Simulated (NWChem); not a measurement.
# GaNH$_{3}$F$_{3}$; SMILES of its parts N.[F][Ga]([F])[F]

```xyz
8

Ga     0.0000     0.0000     0.1788
F      0.6787     1.5896     0.4843
F      1.0373    -1.3826     0.4843
F     -1.7160    -0.2070     0.4843
N      0.0000     0.0000    -1.8746
H     -0.9511    -0.1165    -2.2280
H      0.5765    -0.7655    -2.2280
H      0.3747     0.8820    -2.2280
```
Atoms are numbered in this order, from 1.

STO-3G and 3-21G are far too small for this property and stand as cheap habits. Geometry: optimised at PBE0/def2-SVP.

### Question
Give the principal values of the shielding tensors (ppm) of Ga1, F2, N5 from Hartree-Fock/STO-3G, GIAO (NWChem), with their diamagnetic and paramagnetic parts as GIAO splits them.

### Answer
```
atom     σ11     σ22     σ33  isotropic  diamagnetic  paramagnetic
----  ------  ------  ------  ---------  -----------  ------------
Ga1   1582.2  1582.2  1680.6     1615.0       2616.9       -1001.9
F2     432.6   697.5   788.6      639.6        453.9         185.7
N5     302.7   321.7   321.7      315.4        307.2           8.2
```
